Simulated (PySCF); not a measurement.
C2H8N2. Atoms are numbered in the order given.

```xyz
12

N     -0.2050    -1.8528     0.0509
C      0.4959    -0.5777     0.0371
C     -0.4959     0.5777     0.0371
N      0.2050     1.8528     0.0509
H      0.4611    -2.6189     0.1416
H     -0.6735    -1.9999    -0.8444
H      1.1955    -0.4399    -0.8223
H      1.1148    -0.4962     0.9465
H     -1.1148     0.4962     0.9465
H     -1.1955     0.4399    -0.8223
H     -0.4611     2.6189     0.1416
H      0.6735     1.9999    -0.8444
```

Coordinates come from a r2SCAN-D4/def2-SVP optimisation. One conformer was computed; it need not be the lowest.

The numbers are results of PySCF with PBE0/def2-TZVP, not measurements.

ESP charges are fitted to the potential on shells at 1.4 to 2.0 van der Waals radii. Atomic charges (e):

| atom | Löwdin | Mulliken | ESP fit | meta-Löwdin | IAO |
|---|---|---|---|---|---|
| N1 | ? | -0.52 | -1.01 | -0.52 | -0.60 |
| C2 | ? | -0.11 | 0.29 | -0.10 | -0.14 |
| C3 | ? | -0.11 | 0.29 | -0.10 | -0.14 |
| N4 | ? | -0.52 | -1.01 | -0.52 | -0.60 |
| H5 | ? | 0.22 | 0.37 | 0.22 | 0.25 |
| H6 | ? | 0.22 | 0.35 | 0.21 | 0.24 |
| H7 | ? | 0.07 | -0.05 | 0.07 | 0.10 |
| H8 | ? | 0.11 | 0.04 | 0.11 | 0.15 |
| H9 | ? | 0.11 | 0.04 | 0.11 | 0.15 |
| H10 | ? | 0.07 | -0.05 | 0.07 | 0.10 |
| H11 | ? | 0.22 | 0.37 | 0.22 | 0.25 |
| H12 | ? | 0.22 | 0.35 | 0.21 | 0.24 |

Problem. Complete the blanks. (The exact figures need the calculation; the answer reports its results.)

Solution. 
- N1, Löwdin: -0.18
- C2, Löwdin: -0.36
- C3, Löwdin: -0.36
- N4, Löwdin: -0.18
- H5, Löwdin: 0.15
- H6, Löwdin: 0.15
- H7, Löwdin: 0.11
- H8, Löwdin: 0.13
- H9, Löwdin: 0.13
- H10, Löwdin: 0.11
- H11, Löwdin: 0.15
- H12, Löwdin: 0.15

Computed Mayer and Wiberg (Löwdin basis) orders of the bonds:
| bond | Mayer | Wiberg |
|---|---|---|
| N1–C2 | 1.04 | 1.46 |
| C2–C3 | 1.01 | 1.25 |
| C3–N4 | 1.04 | 1.46 |
| N1–H5 | 0.93 | 0.96 |
| N1–H6 | 0.93 | 0.95 |
| C2–H7 | 0.97 | 0.87 |
| C2–H8 | 0.95 | 0.86 |
| C3–H9 | 0.95 | 0.86 |
| C3–H10 | 0.97 | 0.87 |
| N4–H11 | 0.93 | 0.96 |
| N4–H12 | 0.93 | 0.95 |
